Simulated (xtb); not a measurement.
xtb was given this input:
```
$ xtb mol.xyz --gfn 0 --uhf 1 --etemp 1000 --json

# file mol.xyz
8

C      1.15137558    -0.54678548     0.07260233
C      0.09202467     0.46500352     0.17816257
O     -1.13368056    -0.05970874    -0.27413176
H     -1.81767180     0.61315053    -0.19934148
H     -0.00181551     0.81115250     1.22869683
H      0.36509868     1.36623760    -0.40959167
H      2.14839555    -0.30505774     0.37779903
H      0.91503609    -1.51712129    -0.30909800
```

Problem. What total energy (a free energy at this electronic temperature) does GFN0-xTB (xtb 6.7.1) give?

Solution. -10.1916 Eh

Problem. Give the partial charges in atom order at the level GFN0-xTB.

Solution. C1 -0.42, C2 0.25, O3 -0.55, H4 0.29, H5 0.03, H6 0.03, H7 0.16, H8 0.21
